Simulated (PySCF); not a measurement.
**Finite-field polarisability of At (astatine, neutral)**

[Xe] 4f14 5d10 6s2 6p5, 2P determinant. Calculation: PySCF 2.14, in def2-QZVPPD with the def2 core potential (60 electrons) (8s7p5d4f1g, 91 functions); a scalar-relativistic core potential. Frozen: 5s2 5p6 5d10. Energy changes in a uniform field (μhartree):

| axis | F (au) | HF | MP2 | CCSD | CCSD(T) |
| --- | --- | --- | --- | --- | --- |
| x | 0.0024 | -99.287 | -101.175 | -100.868 | -101.250 |
| x | 0.0048 | -397.246 | -404.811 | -403.586 | -405.115 |
| y | 0.0022 | -97.446 | -98.994 | -98.405 | -98.905 |
| y | 0.0044 | -389.966 | -396.171 | -393.808 | -395.814 |

By symmetry the remaining axis equals y.

Q: Derive α along x at CCSD(T) from the two fields.

A: With ΔE = −αF²/2 − γF⁴/24, α = −(16 ΔE(F) − ΔE(2F))/(6F²) = 35.15 bohr³.

Q: And the mean polarisability at each level?

A: The components xx, yy, zz at CCSD(T) are 35.15, 40.86, 40.86, the third axis being equal by symmetry to one of the two computed. Means: HF 38.33, MP2 38.98, CCSD 38.78, CCSD(T) 38.96 bohr³. Reference: 42 ± 4 bohr³ (recommended; Schwerdtfeger and Nagle, table of static dipole polarizabilities (2023 update)).

Spin-orbit coupling, absent here, splits the open shell strongly.
